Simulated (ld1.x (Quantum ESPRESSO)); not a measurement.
Pseudopotential generation for At (Z = 85): PAW, LDA (PZ), scalar-relativistic.

Input for ld1.x (Quantum ESPRESSO) 7.5:

```
&input
   title='At', zed=85., rel=1, dft='PZ', iswitch=3,
   config='[Xe] 4f14 5d10 6s1.5 6p5.5',
   nld=3, rlderiv=2.00, eminld=-11.0, emaxld=5.0, deld=0.04
 /
 &inputp
   pseudotype=3, lpaw=.true., tm=.true., lloc=-1, rcloc=1.10,
   nlcc=.true., new_core_ps=.true.,
   which_augfun='BG', rmatch_augfun=1.05,
   file_pseudopw='At.UPF', file_wfcaegen='ae.wfc', file_wfcncgen='nc.wfc', file_beta='beta', file_chi='chi', file_wfcusgen='us.wfc'
 /
6
6S  1  0   1.50   0.00  1.60  1.70  0.0
6S  1  0   0.00   3.20  1.60  1.70  0.0
5P  2  1   6.00   0.00  1.40  1.45  0.0
6P  3  1   5.50   0.00  1.40  1.45  0.0
5D  3  2  10.00   0.00  1.55  1.85  0.0
5D  3  2   0.00  -2.60  1.55  1.85  0.0
 &test
   configts(1)='5p6 5d10 6s1.5 6p5.5'
 /
```

Command:

```bash
ld1.x < At.in > At.out
```

Resulting log (shortened: banner, matrices, multipoles, cross overlaps and the repeated all-electron block are left out):

```
Program LD1 v.7.5
     --------------------------- All-electron run ----------------------------

     At
     scalar relativistic calculation

     atomic number is 85.00
     dft =PZ   lsd =0 sic =0 latt =0  beta=0.20 tr2=1.0E-14
     Exchange-correlation= PZ
                           (   1   1   0   0   0   0   0)
     mesh =1285 r(mesh) = 100.21809 a.u. xmin = -7.00 dx = 0.01250
     1 Ry =  13.60569312 eV, c = 137.03599908

     n l     nl                  e(Ry)          e(Ha)          e(eV)
     1 0     1S 1( 2.00)     -7046.4487     -3523.2244    -95871.8189
     2 0     2S 1( 2.00)     -1277.5895      -638.7948    -17382.4910
     2 1     2P 1( 6.00)     -1086.6624      -543.3312    -14784.7951
     3 0     3S 1( 2.00)      -311.7393      -155.8696     -4241.4289
     3 1     3P 1( 6.00)      -257.5990      -128.7995     -3504.8131
     4 0     4S 1( 2.00)       -73.4124       -36.7062      -998.8262
     4 1     4P 1( 6.00)       -55.6840       -27.8420      -757.6193
     3 2     3D 1(10.00)      -204.9164      -102.4582     -2788.0291
     5 0     5S 1( 2.00)       -13.7865        -6.8933      -187.5753
     5 1     5P 1( 6.00)        -8.6535        -4.3267      -117.7368
     4 2     4D 1(10.00)       -35.9693       -17.9846      -489.3868
     4 3     4F 1(14.00)       -14.3850        -7.1925      -195.7185
     5 2     5D 1(10.00)        -2.9776        -1.4888       -40.5118
     6 0     6S 1( 1.50)        -1.4808        -0.7404       -20.1478
     6 1     6P 1( 5.50)        -0.5265        -0.2632        -7.1629

     final scf error:  6.1E-15 reached in  27 iterations

     Etot =  -45711.455717 Ry,  -22855.727859 Ha, -621936.038695 eV

     Ekin =   52245.162042 Ry,   26122.581021 Ha,  710831.641907 eV
     Encl = -114588.724504 Ry,  -57294.362252 Ha,-1559059.020958 eV
     Eh   =   17430.505063 Ry,    8715.252531 Ha,  237154.102862 eV
     Exc  =    -798.398318 Ry,    -399.199159 Ha,  -10862.762505 eV

     normalization and overlap integrals

     s(1S/1S) =  1.000000  <r> =   0.0153  <r2> =    0.0003  r(max) =   0.0093
     s(2S/2S) =  1.000000  <r> =   0.0643  <r2> =    0.0049  r(max) =   0.0541
     s(2P/2P) =  1.000000  <r> =   0.0588  <r2> =    0.0042  r(max) =   0.0454
     s(3S/3S) =  1.000000  <r> =   0.1660  <r2> =    0.0315  r(max) =   0.1526
     s(3P/3P) =  1.000000  <r> =   0.1686  <r2> =    0.0330  r(max) =   0.1545
     s(4S/4S) =  1.000000  <r> =   0.3634  <r2> =    0.1490  r(max) =   0.3438
     s(4P/4P) =  1.000000  <r> =   0.3887  <r2> =    0.1716  r(max) =   0.3660
     s(3D/3D) =  1.000000  <r> =   0.1529  <r2> =    0.0273  r(max) =   0.1249
     s(5S/5S) =  1.000000  <r> =   0.7877  <r2> =    0.6945  r(max) =   0.7370
     s(5P/5P) =  1.000000  <r> =   0.8945  <r2> =    0.9004  r(max) =   0.8145
     s(4D/4D) =  1.000000  <r> =   0.4066  <r2> =    0.1906  r(max) =   0.3706
     s(4F/4F) =  1.000000  <r> =   0.4178  <r2> =    0.2072  r(max) =   0.3270
     s(5D/5D) =  1.000000  <r> =   1.1219  <r2> =    1.4454  r(max) =   0.9703
     s(6S/6S) =  1.000000  <r> =   1.9380  <r2> =    4.2332  r(max) =   1.7029
     s(6P/6P) =  1.000000  <r> =   2.6006  <r2> =    7.7688  r(max) =   2.1594

     ------------------------ End of All-electron run ------------------------

     --------------------- Generating PAW atomic setup --------------------

      Generating local potential from pseudized AE potential:
      Matching radius rcloc =   1.1000

      Local pseudo, rcloc= 1.113 Estimated cut-off energy=    20.16 Ry

      Computing core charge for nlcc:

       r > 0.65 : true rho core
      Core charge pseudized with two Bessel functions
      Integrated core pseudo-charge :  32.90
      Wfc-us  6S rcutus= 1.703  Estimated cut-off energy=    15.31 Ry
      Wfc-us  6S rcutus= 1.703  Estimated cut-off energy=    22.91 Ry
      Wfc-us  5P rcutus= 1.466  Estimated cut-off energy=    40.76 Ry
      Wfc-us  6P rcutus= 1.466  Estimated cut-off energy=    75.68 Ry
      Wfc-us  5D rcutus= 1.836  Estimated cut-off energy=    36.30 Ry
      Wfc-us  5D rcutus= 1.836  Estimated cut-off energy=    41.77 Ry

     Required augmentation: BG   radius:    1.050000
     Message from routine us2paw:
     WARNING: using Bloechl style augmentation functions is not a good idea, as analytical overlap are not implemented in pwscf: use BESSEL or GAUSS instead.
     Message from routine us2paw:
     WARNING: using Bloechl style augmentation functions is not a good idea, as analytical overlap are not implemented in pwscf: use BESSEL or GAUSS instead.
     Message from routine us2paw:
     WARNING: using Bloechl style augmentation functions is not a good idea, as analytical overlap are not implemented in pwscf: use BESSEL or GAUSS instead.
     Message from routine us2paw:
     WARNING: using Bloechl style augmentation functions is not a good idea, as analytical overlap are not implemented in pwscf: use BESSEL or GAUSS instead.
     [... 1 repeated lines left out ...]
     WARNING: using Bloechl style augmentation functions is not a good idea, as analytical overlap are not implemented in pwscf: use BESSEL or GAUSS instead.
     [... 1 repeated lines left out ...]
     WARNING: using Bloechl style augmentation functions is not a good idea, as analytical overlap are not implemented in pwscf: use BESSEL or GAUSS instead.
     [... 1 repeated lines left out ...]
     WARNING: using Bloechl style augmentation functions is not a good idea, as analytical overlap are not implemented in pwscf: use BESSEL or GAUSS instead.
     [... 1 repeated lines left out ...]
     WARNING: using Bloechl style augmentation functions is not a good idea, as analytical overlap are not implemented in pwscf: use BESSEL or GAUSS instead.
     [... 1 repeated lines left out ...]
     WARNING: using Bloechl style augmentation functions is not a good idea, as analytical overlap are not implemented in pwscf: use BESSEL or GAUSS instead.
     [... 1 repeated lines left out ...]
     WARNING: using Bloechl style augmentation functions is not a good idea, as analytical overlap are not implemented in pwscf: use BESSEL or GAUSS instead.
     [... 1 repeated lines left out ...]
     WARNING: using Bloechl style augmentation functions is not a good idea, as analytical overlap are not implemented in pwscf: use BESSEL or GAUSS instead.
     [... 1 repeated lines left out ...]
     WARNING: using Bloechl style augmentation functions is not a good idea, as analytical overlap are not implemented in pwscf: use BESSEL or GAUSS instead.
     [... 1 repeated lines left out ...]
     WARNING: using Bloechl style augmentation functions is not a good idea, as analytical overlap are not implemented in pwscf: use BESSEL or GAUSS instead.
     [... 1 repeated lines left out ...]
     WARNING: using Bloechl style augmentation functions is not a good idea, as analytical overlap are not implemented in pwscf: use BESSEL or GAUSS instead.
     [... 1 repeated lines left out ...]
     WARNING: using Bloechl style augmentation functions is not a good idea, as analytical overlap are not implemented in pwscf: use BESSEL or GAUSS instead.
     [... 1 repeated lines left out ...]
     WARNING: using Bloechl style augmentation functions is not a good idea, as analytical overlap are not implemented in pwscf: use BESSEL or GAUSS instead.
     [... 1 repeated lines left out ...]
     WARNING: using Bloechl style augmentation functions is not a good idea, as analytical overlap are not implemented in pwscf: use BESSEL or GAUSS instead.
     [... 1 repeated lines left out ...]
     WARNING: using Bloechl style augmentation functions is not a good idea, as analytical overlap are not implemented in pwscf: use BESSEL or GAUSS instead.
     [... 1 repeated lines left out ...]
     WARNING: using Bloechl style augmentation functions is not a good idea, as analytical overlap are not implemented in pwscf: use BESSEL or GAUSS instead.
     [... 1 repeated lines left out ...]
     WARNING: using Bloechl style augmentation functions is not a good idea, as analytical overlap are not implemented in pwscf: use BESSEL or GAUSS instead.
     [... 1 repeated lines left out ...]
     WARNING: using Bloechl style augmentation functions is not a good idea, as analytical overlap are not implemented in pwscf: use BESSEL or GAUSS instead.
     [... 1 repeated lines left out ...]
     WARNING: using Bloechl style augmentation functions is not a good idea, as analytical overlap are not implemented in pwscf: use BESSEL or GAUSS instead.
     [... 1 repeated lines left out ...]
     WARNING: using Bloechl style augmentation functions is not a good idea, as analytical overlap are not implemented in pwscf: use BESSEL or GAUSS instead.
     [... 1 repeated lines left out ...]
     WARNING: using Bloechl style augmentation functions is not a good idea, as analytical overlap are not implemented in pwscf: use BESSEL or GAUSS instead.
     [... 1 repeated lines left out ...]
     WARNING: using Bloechl style augmentation functions is not a good idea, as analytical overlap are not implemented in pwscf: use BESSEL or GAUSS instead.
     Gaussians generated with zeta:    27.437642

     Estimated PAW energy =-1172.424266 Ryd

     ------------------- End of pseudopotential generation -------------------

     Computing logarithmic derivative in   1.99096
     Computing logarithmic derivative in   1.99096
     Computing the partial wave expansion
     R is outside the sphere for l=    0 j= 0.00
     R is outside the sphere for l=    0 j= 0.00
     R is outside the sphere for l=    1 j= 0.00
     R is outside the sphere for l=    1 j= 0.00
     R is outside the sphere for l=    2 j= 0.00
     R is outside the sphere for l=    2 j= 0.00

     ---------------------- Testing the pseudopotential ----------------------

     At
     scalar relativistic calculation

     atomic number is 85.00   valence charge is 23.00
     dft = SLA  PZ   NOGX NOGC   lsd =0 sic =0 latt =0  beta=0.20 tr2=1.0E-14
     mesh =1285 r(mesh) = 100.21809 xmin = -7.00 dx = 0.01250

     n l     nl             e AE (Ry)        e PS (Ry)    De AE-PS (Ry)
     2 1     5P   1( 6.00)       -8.65349       -8.65143       -0.00206
     3 2     5D   1(10.00)       -2.97757       -2.97554       -0.00202
     1 0     6S   1( 1.50)       -1.48083       -1.47997       -0.00086
     3 1     6P   1( 5.50)       -0.52646       -0.52659        0.00013

     eps = 2.0E-15  iter = 18

     Etot =  -45711.455717 Ry,  -22855.727859 Ha, -621936.038695 eV
     Etotps = -1172.424207 Ry,    -586.212103 Ha,  -15951.643967 eV

     Ekin =     690.793324 Ry,     345.396662 Ha,    9398.721980 eV
     Encl =   -1409.682090 Ry,    -704.841045 Ha,  -19179.701921 eV
     Ehrt =     344.879927 Ry,     172.439963 Ha,    4692.330445 eV
     Ecxc =    -798.415367 Ry,    -399.207684 Ha,  -10862.994471 eV
     (Ecc =    -161.922939 Ry,     -80.961469 Ha,   -2203.073812 eV)

     ---------------------- End of pseudopotential test ----------------------
```

Note: ghost states, extra bound levels that the all-electron valence spectrum of the same l lacks: s at -384.6 eV, d at -87.8 eV (p not tested). A true bound ghost makes a file unfit for plane-wave use. Its overlap operator is not positive definite in a basis up to 400 Ry (lowest eigenvalue p -0.03), so the file is unfit for use: the generalised eigenproblem breaks down once the basis is large enough, and its test numbers describe a broken file.

Generation and configuration tests took about 1.6 s on one core of a shared server CPU.

Transferability test of the new file with ld1.x, input:

```
&input
   title='At', zed=85., rel=1, dft='PZ', iswitch=2,
   config='[Xe] 4f14 5d10 6s1.5 6p5.5'
 /
 &test
   file_pseudo='At.UPF', nconf=10,
   configts(1)='5p6 5d10 6s1.5 6p5.5',
   configts(2)='5p6 5d10 6s2 6p5',
   configts(3)='5p6 5d10 6s2 6p4',
   configts(4)='5p6 5d10 6s2 6p3',
   configts(5)='5p6 5d9 6s2 6p6',
   configts(6)='5p6 5d10 6s1 6p5',
   configts(7)='5p6 5d10 6s2 6p5.3',
   configts(8)='5p6 5d9 6s2 6p5',
   configts(9)='5p6 5d10 6s1.5 6p5.5', lsdts(9)=1,
   configts(10)='5p6 5d10 6s2 6p5', lsdts(10)=1
 /
```

```bash
ld1.x < At.test.in > At.test.out
```

Pseudopotential blocks of its output, shortened (energy terms left out):

```
     ---------------------- Testing the pseudopotential ----------------------

     n l     nl             e AE (Ry)        e PS (Ry)    De AE-PS (Ry)
     2 1     5P   1( 6.00)       -8.65349       -8.65143       -0.00206
     3 2     5D   1(10.00)       -2.97757       -2.97554       -0.00202
     1 0     6S   1( 1.50)       -1.48083       -1.47997       -0.00086
     3 1     6P   1( 5.50)       -0.52646       -0.52659        0.00013

     eps = 2.0E-15  iter = 18

     Etot =  -45711.455717 Ry,  -22855.727859 Ha, -621936.038695 eV
     Etotps = -1172.424207 Ry,    -586.212103 Ha,  -15951.643967 eV

     ---------------------- End of pseudopotential test ----------------------

          ---------------------- Testing the pseudopotential ----------------------

     n l     nl             e AE (Ry)        e PS (Ry)    De AE-PS (Ry)
     2 1     5P   1( 6.00)       -8.59232       -8.61584        0.02352  !
     3 2     5D   1(10.00)       -2.92042       -2.94542        0.02500  !
     1 0     6S   1( 2.00)       -1.44522       -1.45535        0.01013  !
     3 1     6P   1( 5.00)       -0.50378       -0.50104       -0.00274

     eps = 6.4E-16  iter = 25

     Etot =  -45711.929594 Ry,  -22855.964797 Ha, -621942.486113 eV
     Etotps = -1172.902697 Ry,    -586.451349 Ha,  -15958.154165 eV
     dEtot_ae =      -0.473877 Ry
     dEtot_ps =      -0.478491 Ry,   Delta E=       0.004614 Ry

     ---------------------- End of pseudopotential test ----------------------

          ---------------------- Testing the pseudopotential ----------------------

     n l     nl             e AE (Ry)        e PS (Ry)    De AE-PS (Ry)
     2 1     5P   1( 6.00)       -9.25544       -9.27958        0.02414  !
     3 2     5D   1(10.00)       -3.58026       -3.60561        0.02535  !
     1 0     6S   1( 2.00)       -2.07150       -2.08098        0.00947  !
     3 1     6P   1( 4.00)       -1.08031       -1.07443       -0.00589  !

     eps = 8.2E-15  iter = 27

     Etot =  -45711.143738 Ry,  -22855.571869 Ha, -621931.793998 eV
     Etotps = -1172.120690 Ry,    -586.060345 Ha,  -15947.514409 eV
     dEtot_ae =       0.311979 Ry
     dEtot_ps =       0.303517 Ry,   Delta E=       0.008463 Ry

     ---------------------- End of pseudopotential test ----------------------

          ---------------------- Testing the pseudopotential ----------------------

     n l     nl             e AE (Ry)        e PS (Ry)    De AE-PS (Ry)
     2 1     5P   1( 6.00)      -10.00258      -10.02551        0.02293  !
     3 2     5D   1(10.00)       -4.32144       -4.34470        0.02326  !
     1 0     6S   1( 2.00)       -2.76349       -2.77145        0.00796  !
     3 1     6P   1( 3.00)       -1.71722       -1.70810       -0.00912  !

     eps = 4.4E-15  iter = 26

     Etot =  -45709.750058 Ry,  -22854.875029 Ha, -621912.832014 eV
     Etotps = -1170.733865 Ry,    -585.366933 Ha,  -15928.645701 eV
     dEtot_ae =       1.705660 Ry
     dEtot_ps =       1.690341 Ry,   Delta E=       0.015318 Ry

     ---------------------- End of pseudopotential test ----------------------
```

The test run then stopped with an error in new_paw_hamiltonian: “negative rho”.
